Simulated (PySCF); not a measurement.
**29Si chemical shifts**

PySCF 2.14.0 with density-fitted response routines calculation with shielding tensors at PBE0/pcSseg-1 (GIAO) and GFN2-xTB structure; in vacuum, one conformer, fast rotation and ring inversion assumed for equivalent nuclei, relativity neglected.

Shieldings were converted by a linear fit to measured shifts: 29Si: δ = 279.94 − 0.822σ (rms 8.9 ppm, 72 shifts, 25.8 ppm with the 6 outliers that the fit left out vs TMS, solution or neat liquid). A few per cent of atoms miss by over 2 rms, more outside the fitted compound classes.

(1) Give the 29Si shifts of `C=N[SiH2][Si@@H](Cl)N([SiH3])[SiH3]`, `C=C(O[SiH3])O[C@H](F)CF`, `CN([SiH3])[SiH2]/N=C\C(N)=O`, `C/C=C(/Cl)[SiH2][SiH3]`, `F[Si@@H]1CC(=S)[C@@H](C2CC2)C1`.

(2) Order these by 29Si shift, lowest first.
A. CC#C[Si@@H](F)[C@@H](C)C(C)=S
B. C=C(C)[C@@H]1C[Si@H](F)CC1=S
C. C=C(COC(F)F)O[SiH3]
D. C/C(=C(/F)[SiH3])C(Cl)Cl

Results:

(1) 
```tsv
compound	environment	δ (ppm)
[CH2:1]=[N:2][SiH2:3][Si@@H:4]([Cl:5])[N:6]([SiH3:7])[SiH3:8]	Si4: silicon bonded to Cl, N, Si, H	-5.9
[CH2:1]=[N:2][SiH2:3][Si@@H:4]([Cl:5])[N:6]([SiH3:7])[SiH3:8]	Si3: silicon bonded to N, Si, 2 H	-48.5
[CH2:1]=[N:2][SiH2:3][Si@@H:4]([Cl:5])[N:6]([SiH3:7])[SiH3:8]	Si7/8: silicon bonded to N, 3 H (×2)	-53.3
C=C(O[SiH3])O[C@H](F)CF	silicon bonded to O, 3 H	-41.1
[CH3:1][N:2]([SiH3:3])[SiH2:4]/[N:5]=[CH:6]\[C:7]([NH2:8])=[O:9]	Si4: silicon bonded to 2 N, 2 H	-37.1
[CH3:1][N:2]([SiH3:3])[SiH2:4]/[N:5]=[CH:6]\[C:7]([NH2:8])=[O:9]	Si3: silicon bonded to N, 3 H	-52.5
[CH3:1]/[CH:2]=[C:3](/[Cl:4])[SiH2:5][SiH3:6]	Si5: silicon bonded to C, Si, 2 H	-71.7
[CH3:1]/[CH:2]=[C:3](/[Cl:4])[SiH2:5][SiH3:6]	Si6: silicon bonded to Si, 3 H	-104.3
F[Si@@H]1CC(=S)[C@@H](C2CC2)C1	silicon bonded to 2 C, F, H, in a 5-membered ring	20.6
```

(2) D (-73.2 ppm, silicon bonded to C, 3 H), C (-37.5 ppm, silicon bonded to O, 3 H), A (-15.1 ppm, silicon bonded to 2 C, F, H), B (18.7 ppm, silicon bonded to 2 C, F, H, in a 5-membered ring).

Timing: 9 timed runs behind this (PBE0/pcSseg-1 NMR shielding; inputs of 15 to 21 atoms) needed 19 s to 2.4 min of wall time each (median 81 s), on one thread of Arm Neoverse N1 or Arm Neoverse V2. The hosts were shared, so the times are rough.
